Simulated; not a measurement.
Consider the cleavage of the Si–Sn bond: `[BH2][SnH]([CH3])[SiH3]` + NH₃ → `N[SiH3]` + `[BH2][SnH2][CH3]`.

Program: an electronic-structure code. Geometries: PBE0-D4/def2-TZVP. ΔE: electronic, gas phase. CBS: MP2 limit from def2 TZ/QZ plus the TZ coupled-cluster correction, frozen cores. This one scheme is used for every species. DFT in def2-TZVPP. B3LYP here is the variant with VWN-RPA as its local correlation; programs differ in this. def2 core potentials past Kr. For Sn outer-core shells are correlated without core-valence functions, which leaves a few kJ/mol of doubt a bond.

```
             level  ΔE (kJ/mol)  difference from CCSD(T)/CBS
            PBE-D4          7.1                         12.7
         r2SCAN-D4         -5.1                          0.5
           PBE0-D4          1.3                          6.9
          B3LYP-D4         -8.1                         -2.5
           ωB97X-V        -13.3                         -7.7
           ωB97M-V        -13.6                         -8.0
            B2PLYP        -13.6                         -8.0
               PBE          3.7                          9.3
            r2SCAN         -6.3                         -0.7
              PBE0         -2.2                          3.4
             B3LYP        -13.5                         -7.9
     HF/def2-TZVPP        -32.8                        -27.2
    MP2/def2-TZVPP        -10.0                         -4.4
SCS-MP2/def2-TZVPP        -16.2                        -10.6
   CCSD/def2-TZVPP        -13.4                         -7.8
CCSD(T)/def2-TZVPP         -9.8                         -4.2
     HF/def2-QZVPP        -33.8                        -28.2
    MP2/def2-QZVPP         -7.9                         -2.3
SCS-MP2/def2-QZVPP        -14.4                         -8.8
      HF/CBS(def2)        -34.0                        -28.4
     MP2/CBS(def2)         -5.8                         -0.2
    CCSD/CBS(def2)         -9.2                         -3.6
       CCSD(T)/CBS         -5.6                            0
```

Largest T1 diagnostic among the species: 0.013.

In def2-TZVPP, CCSD(T) changes the Hartree–Fock value by +23.1 kJ/mol (the triples alone add +3.6 kJ/mol) and MP2 changes it by +22.8 kJ/mol. The D4 term adds +5.4 kJ/mol with B3LYP and +3.5 kJ/mol with PBE0; it sums over pairs of atoms, weighted by their polarisabilities, and B3LYP, whose exchange is more repulsive, gets the larger term.

CCSD(T)/CBS has its own doubt, a few kJ/mol and more with outer-core shells, so smaller differences from it don't rank the levels.

Wall times of runs on species here (4 to 13 atoms): PBE-D4/def2-TZVPP single point (4 runs), 0.65 to 3.2 s each; B97M-V/def2-TZVPP single point (3 runs), 1.2 to 13 s each; B3LYP-D4/def2-TZVPP single point (4 runs), 0.83 to 5 s each; PBE0-D4/def2-TZVP relaxation (4 runs), 2.4 to 21 s each; MP2/def2-QZVPP single point (2 runs), 21 to 24 s each; CCSD(T)/def2-TZVPP single point (4 runs), 1.6 s to 2.7 min each. They ran on 2 to 4 threads of various AMD EPYC, Arm Neoverse and Intel Xeon processors. The hosts were shared, so the times are rough. The program was a development build.
